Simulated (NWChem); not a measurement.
System: Al2H2F4; SMILES of its parts [F][AlH][F].[F][AlH][F]

Input file for NWChem:

```
start job
memory heap 200 mb stack 900 mb global 1100 mb
geometry units angstroms noautoz
  Al     0.000000     1.278319     0.000000
  Al     0.000000    -1.278319     0.000000
  H      0.000000     0.000000     1.173920
  F      1.443883     2.068626     0.000000
  F     -1.443883     2.068626     0.000000
  H      0.000000     0.000000    -1.173920
  F      1.443883    -2.068626     0.000000
  F     -1.443883    -2.068626     0.000000
end
basis spherical
  * library def2-svp
end
dft
  xc hcth407
  iterations 150
  mulliken
end
task dft energy
```

All runs use the structure optimised with B3LYP/6-31G* (spherical d).

Q: What results follow from this input? (HCTH/407/def2-SVP.) Quantities: energy (Ha); highest occupied level (eV); orbital gap (eV).

A: 
```json
{
  "energy (Ha)": "-885.19",
  "highest occupied level (eV)": "-9.14",
  "orbital gap (eV)": "6.59"
}
```
